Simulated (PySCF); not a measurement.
Can point charges reproduce the dipole moment of `C[C](=O)[Ru+]1234(<-[C-]#[O+])(<-[C-]#[O+])<-[cH]5[cH]->1[cH]->2[cH-]->3[cH]->45` (RuCp(CO)2(COMe))?

Coordinates (PBE0-D3(BJ)/def2-SVP, Å) and charges (e) from the PBE0/pcSseg-1 (def2-TZVP on Ru) density (PySCF):

```csv
atom,x,y,z,Mulliken,ESP-fitted
Ru1,0.312,0.370,-0.107,-0.5196,-0.5767
C2,-0.660,0.544,1.939,-0.1020,-0.0316
C3,0.467,1.436,1.920,-0.0602,-0.1499
C4,1.631,0.657,1.733,-0.0403,-0.1788
C5,1.239,-0.723,1.645,-0.0875,+0.0109
C6,-0.171,-0.782,1.804,+0.0041,-0.2438
H7,-1.699,0.830,2.089,+0.1224,+0.1573
H8,0.427,2.519,2.022,+0.1198,+0.1890
H9,2.651,1.034,1.672,+0.1220,+0.1976
H10,1.901,-1.577,1.513,+0.1313,+0.1543
H11,-0.772,-1.689,1.766,+0.1304,+0.2222
C12,1.618,0.330,-1.425,+0.3462,+0.3952
O13,2.442,0.318,-2.223,-0.2473,-0.2643
C14,-0.654,1.640,-1.049,+0.3102,+0.3490
O15,-1.234,2.474,-1.586,-0.2530,-0.2584
C16,-0.526,-1.230,-1.133,+0.1711,+0.6377
C17,-1.554,-1.001,-2.218,-0.2310,-0.5717
O18,-0.186,-2.346,-0.833,-0.3499,-0.4950
H19,-1.876,-1.963,-2.643,+0.1342,+0.1547
H20,-2.419,-0.461,-1.806,+0.1520,+0.1514
H21,-1.124,-0.366,-3.008,+0.1471,+0.1508
```

**Question.** What dipole does each set of charges give (1 e·Å = 4.803 D), and what does the density give?

**Answer.** The full density gives (-0.49, 1.50, 2.57) D, 3.02 D in size; dipole vectors point from the negative to the positive end.

| scheme | μx | μy | μz | size (D) | share of the full size (%) | angle to the full dipole (°) |
| --- | --- | --- | --- | --- | --- | --- |
| Mulliken | -1.76 | 0.83 | 1.62 | 2.54 | 84 | 35 |
| ESP-fitted | -0.49 | 1.49 | 2.59 | 3.03 | 100 | 0 |

**Question.** Which set comes closest?

**Answer.** Length of the difference vector: ESP-fitted 0.01 D, Mulliken 1.72 D. Closest: ESP-fitted. ESP charges are fitted to the potential around the molecule, whose slowest-falling term is the dipole's. 

**Question.** With the origin at the mean of the coordinates, (-0.009, 0.001, 0.003) Å, which are the largest single terms, by size, of the Mulliken dipole along the direction of the full one?

**Answer.** O18 +3.11, O13 +2.54, C17 +2.37, C12 -2.19, H19 -1.89 D; all 21 atoms together +2.08 D. The single terms depend on the origin, their sum doesn't.

**Question.** Give the size of the full dipole in other units.

**Answer.** 3.02 D = 1.187 au = 0.628 e·Å = 10.06 × 10⁻³⁰ C·m.

Isolated species at its PBE0-D3(BJ)/def2-SVP geometry, gas phase. Atoms past krypton carry effective core potentials; spin–orbit coupling is left out.

These values come from a run that also computed NMR shieldings. Time: 59 s wall, 2.3 min CPU (grids of density and orbitals included); peak memory 2.4 GiB. Hardware: 2 threads of an Intel Xeon 6975P-C, shared host with 192 logical CPUs at a one-minute load of 90.
